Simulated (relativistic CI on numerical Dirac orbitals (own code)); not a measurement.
# Mt¹²⁺: computed level list

Method of calculation: Dirac-Coulomb-Breit CI, orbitals from a KLI potential per configuration, model QED (radiative potential, 1s self-energy scaled to tabulated hydrogen-like ionisation energies), unscaled Slater integrals (own radial code, finite nucleus).

Configuration list (outside the closed core [Xe] 4f14): 5d10.5f11.6s2.6p6, 5d10.5f13.6s2.6p4, 5d10.5f12.6s2.6p5, 5d10.5f11.6s2.6p5.6d, 5d10.5f13.6p6, 5d10.5f13.6s.6p5, 5d10.5f12.6s.6p6, 5d10.5f12.6s2.6p4.6d, 5d10.5f11.6s2.6p5.6f, 5d10.5f12.6s2.6p4.7s, 5d10.5f11.6s.6p6.6d, 5d10.5f11.6s2.6p5.7s, 5d10.5f12.6s2.6p4.7p, 5d10.5f10.6s2.6p6.7s, 5d9.5f12.6s2.6p6, 5d10.5f9.6s2.6p6.7s2, 5d10.5f12.6p6.7s. Levels of other configurations are missing.

```
No.      Configuration  Term     J  E (cm⁻¹)    %        Next component (%)                jj configuration (%)
 41  5d10.5f12.6s2.6p5   2I°  11/2    229220   63                    32 2H°        5f5/2^5 5f7/2^7 6p3/2^3 (92)
 42  5d10.5f12.6s2.6p5   2G°   7/2    230722   40                    35 4D°        5f5/2^5 5f7/2^7 6p3/2^3 (83)
 43  5d10.5f12.6s2.6p5   2F°   5/2    238849   36                    22 2D°        5f5/2^5 5f7/2^7 6p3/2^3 (85)
 44  5d10.5f12.6s2.6p5   4H°   7/2    242738   35                    18 2G°        5f5/2^4 5f7/2^8 6p3/2^3 (87)
 45  5d10.5f12.6s2.6p5   2K°  15/2    244454   97                     3 4I°        5f5/2^5 5f7/2^7 6p3/2^3 (95)
 46  5d10.5f12.6s2.6p5   4D°   5/2    244645   51                    37 4P°        5f5/2^5 5f7/2^7 6p3/2^3 (99)
 47  5d10.5f12.6s2.6p5   2G°   9/2    246427   31                    30 2H°        5f5/2^4 5f7/2^8 6p3/2^3 (91)
 48  5d10.5f12.6s2.6p5   4G°   5/2    252601   69                    25 2F°        5f5/2^4 5f7/2^8 6p3/2^3 (98)
 49  5d10.5f12.6s2.6p5   2D°   3/2    252830   51                    17 4F°        5f5/2^5 5f7/2^7 6p3/2^3 (83)
 50  5d10.5f12.6s2.6p5   2H°   9/2    255073   92                     5 2G°        5f5/2^5 5f7/2^7 6p3/2^3 (94)
 51  5d10.5f12.6s2.6p5   2P°   1/2    255773   41                    41 4D°        5f5/2^4 5f7/2^8 6p3/2^3 (86)
 52  5d10.5f12.6s2.6p5   2I°  11/2    256032   48                    26 4I°        5f5/2^4 5f7/2^8 6p3/2^3 (94)
 53  5d10.5f12.6s2.6p5   2P°   1/2    262218   73                    18 4D°        5f5/2^5 5f7/2^7 6p3/2^3 (89)
 54  5d10.5f12.6s2.6p5   2P°   3/2    264491   42                    28 2D°        5f5/2^4 5f7/2^8 6p3/2^3 (79)
 55  5d10.5f12.6s2.6p5   2F°   7/2    269514   44                    21 2G°        5f5/2^4 5f7/2^8 6p3/2^3 (92)
 56  5d10.5f12.6s2.6p5   2D°   5/2    278495   47                    18 2F°        5f5/2^4 5f7/2^8 6p3/2^3 (87)
 57  5d10.5f12.6s2.6p5   2P°   3/2    318991   71                    10 4D°        5f5/2^4 5f7/2^8 6p3/2^3 (90)
 58  5d10.5f13.6s2.6p4   4D°   7/2    338613   55                    26 2G°          5f7/2^7 6p1/2 6p3/2^3 (97)
 59  5d10.5f13.6s2.6p4   4G°   9/2    341413   42                    42 4F°          5f7/2^7 6p1/2 6p3/2^3 (98)
 60  5d10.5f11.6s2.6p6   4I°  15/2    342031   84                    15 2K°                        5f7/2^5 (93)
 61  5d10.5f13.6s2.6p4   2D°   5/2    344706   52                    22 4D°          5f7/2^7 6p1/2 6p3/2^3 (96)
 62  5d10.5f13.6s2.6p4   2F°   7/2    352938   58                    28 2G°          5f7/2^7 6p1/2 6p3/2^3 (95)
 63  5d10.5f13.6s2.6p4   2G°   9/2    353503   66                    15 4F°          5f7/2^7 6p1/2 6p3/2^3 (88)
 64  5d10.5f11.6s2.6p6   2G°   9/2    357860   39                    34 4F°                        5f7/2^5 (90)
 65  5d10.5f13.6s2.6p4   2H°  11/2    358105   48                    20 4G°          5f7/2^7 6p1/2 6p3/2^3 (68)
 66  5d10.5f11.6s2.6p6   2H°  11/2    364903   33                    29 4G°                        5f7/2^5 (65)
 67  5d10.5f11.6s2.6p6   2P°   3/2    365583   27                    21 2D°                        5f7/2^5 (65)
 68  5d10.5f13.6s2.6p4   2F°   5/2    366969   49                    27 2D°          5f7/2^7 6p1/2 6p3/2^3 (90)
 69  5d10.5f13.6s2.6p4   4G°   5/2    373161   46                    22 2D°  5f5/2^5 5f7/2^8 6p1/2 6p3/2^3 (98)
 70  5d10.5f13.6s2.6p4   2P°   3/2    374370   39                    24 2D°          5f7/2^7 6p1/2 6p3/2^3 (65)
 71  5d10.5f13.6s2.6p4   4G°   7/2    374763   45                    39 2G°  5f5/2^5 5f7/2^8 6p1/2 6p3/2^3 (96)
 72  5d10.5f11.6s2.6p6   4I°  13/2    378416   95                     4 2K°                5f5/2^5 5f7/2^6 (97)
 73  5d10.5f13.6s2.6p4   4F°   3/2    381915   69                    16 4D°  5f5/2^5 5f7/2^8 6p1/2 6p3/2^3 (99)
 74  5d10.5f11.6s2.6p6   2D°   5/2    385404   49                    22 4F°                        5f7/2^5 (78)
 75  5d10.5f11.6s2.6p6   2H°   9/2    390694   29                    26 4F°                5f5/2^5 5f7/2^6 (74)
 76  5d10.5f11.6s2.6p6   2F°   7/2    392510   35                    29 4F°                        5f7/2^5 (76)
 77  5d10.5f13.6s2.6p4   2F°   5/2    395818   54                    19 2D°  5f5/2^5 5f7/2^8 6p1/2 6p3/2^3 (96)
 78  5d10.5f11.6s2.6p6   4G°  11/2    396537   45                    37 4I°                5f5/2^5 5f7/2^6 (85)
 79  5d10.5f13.6s2.6p4   2H°   9/2    397458   51                    16 2G°  5f5/2^5 5f7/2^8 6p1/2 6p3/2^3 (70)
 80  5d10.5f11.6s2.6p6   4F°   7/2    398596   49                    35 2G°                5f5/2^5 5f7/2^6 (92)
 81  5d10.5f11.6s2.6p6   4S°   3/2    399124   44                    23 4F°                5f5/2^5 5f7/2^6 (89)
 82  5d10.5f13.6s2.6p4   2F°   7/2    401734   40                    32 2G°  5f5/2^5 5f7/2^8 6p1/2 6p3/2^3 (95)
 83  5d10.5f11.6s2.6p6   2K°  15/2    402923   67                    18 2L°                5f5/2^5 5f7/2^6 (89)
 84  5d10.5f13.6s2.6p4   2D°   3/2    405911   50                    17 4D°  5f5/2^5 5f7/2^8 6p1/2 6p3/2^3 (86)
 85  5d10.5f11.6s2.6p6   4G°   9/2    406834   69                    13 4F°                5f5/2^5 5f7/2^6 (92)
 86  5d10.5f11.6s2.6p6   2P°   1/2    408718   54  27 5d10.5f13.6s2.6p4 2P°                5f5/2^5 5f7/2^6 (57)
 87  5d10.5f11.6s2.6p6   2D°   5/2    410715   46                    29 4F°                5f5/2^5 5f7/2^6 (86)
 88  5d10.5f11.6s2.6p6   2I°  13/2    416538   57                    41 2K°                5f5/2^5 5f7/2^6 (95)
 89  5d10.5f11.6s2.6p6   2H°  11/2    420221   52                    37 2I°                5f5/2^5 5f7/2^6 (79)
 90  5d10.5f13.6s2.6p4   2P°   1/2    420291   42  24 5d10.5f11.6s2.6p6 2P°  5f5/2^5 5f7/2^8 6p1/2 6p3/2^3 (55)
 91  5d10.5f11.6s2.6p6   4D°   3/2    421671   35                    26 2D°                5f5/2^5 5f7/2^6 (81)
 92  5d10.5f11.6s2.6p6   4G°   5/2    421985   40                    25 2F°                5f5/2^5 5f7/2^6 (92)
 93  5d10.5f11.6s2.6p6   4D°   7/2    422008   69                    11 4G°                5f5/2^5 5f7/2^6 (86)
 94  5d10.5f11.6s2.6p6   2L°  17/2    423441  100                                         5f5/2^5 5f7/2^6 (100)
 95  5d10.5f11.6s2.6p6   4I°  11/2    425658   42                    26 2H°                5f5/2^4 5f7/2^7 (73)
 96  5d10.5f11.6s2.6p6   4I°   9/2    430972   45                    21 2G°                5f5/2^4 5f7/2^7 (82)
 97  5d10.5f11.6s2.6p6   2H°   9/2    437950   68                    28 2G°                5f5/2^5 5f7/2^6 (81)
 98  5d10.5f11.6s2.6p6   2G°   7/2    442653   53                    34 4G°                5f5/2^4 5f7/2^7 (83)
 99  5d10.5f11.6s2.6p6   2D°   5/2    444139   41                    37 4F°                5f5/2^4 5f7/2^7 (94)
100  5d10.5f11.6s2.6p6   2P°   3/2    445418   30                    21 4F°                5f5/2^4 5f7/2^7 (85)
101  5d10.5f11.6s2.6p6   2K°  13/2    447847   53                    40 2I°                5f5/2^4 5f7/2^7 (91)
102  5d10.5f11.6s2.6p6   2G°   7/2    457746   73                    15 4G°                5f5/2^5 5f7/2^6 (64)
103  5d10.5f11.6s2.6p6   2D°   3/2    458002   39                    25 4D°                5f5/2^4 5f7/2^7 (87)
104  5d10.5f11.6s2.6p6   2L°  15/2    459928   81                    18 2K°                5f5/2^4 5f7/2^7 (96)
105  5d10.5f11.6s2.6p6   4D°   5/2    460661   42                    24 4G°                5f5/2^4 5f7/2^7 (90)
106  5d10.5f11.6s2.6p6   2H°  11/2    463954   51                    42 2I°                5f5/2^4 5f7/2^7 (96)
107  5d10.5f11.6s2.6p6   4D°   1/2    464505   77                    19 2P°                5f5/2^4 5f7/2^7 (95)
108  5d10.5f11.6s2.6p6   2F°   7/2    465006   63                    13 4G°                5f5/2^4 5f7/2^7 (78)
109  5d10.5f11.6s2.6p6   2H°   9/2    472047   44                    26 2G°                5f5/2^3 5f7/2^8 (83)
110  5d10.5f11.6s2.6p6   2F°   5/2    482831   80                    13 2D°                5f5/2^5 5f7/2^6 (79)
```

Energies count from the lowest computed level; ° marks odd parity. Filled j subshells are mostly left out of the jj labels.

The mean weight of the leading LS term, summed over parents, in these 70 levels is 53 %, and that of the leading jj configuration (from the same eigenvectors) 86 %, so jj coupling describes them better and the LS labels are nominal.

At this charge transitions that keep the count of f electrons are usually good to a few per cent. Levels and lines within the n = 5 or 6 shells can be off by up to 10 % or somewhat more, and those that change n by about 2 %, since core polarisation is missing. Levels that differ in their count of f electrons can be misplaced by several ten thousand cm⁻¹, since the correlation energy of f electrons is missing or only estimated; rates across such gaps can be off by orders of magnitude. The computed lowest level isn't the tabulated ground level, which NIST ASD gives as 5f11 4I°15/2; for such ions that label comes from theory and may be the wrong one.

LS names give the leading component of a level, which can be under half, so a name can repeat, a term be missing and a line seem to break the LS rules.

Run time: the calculation behind this took 12 s of wall time on one thread (processor not recorded).
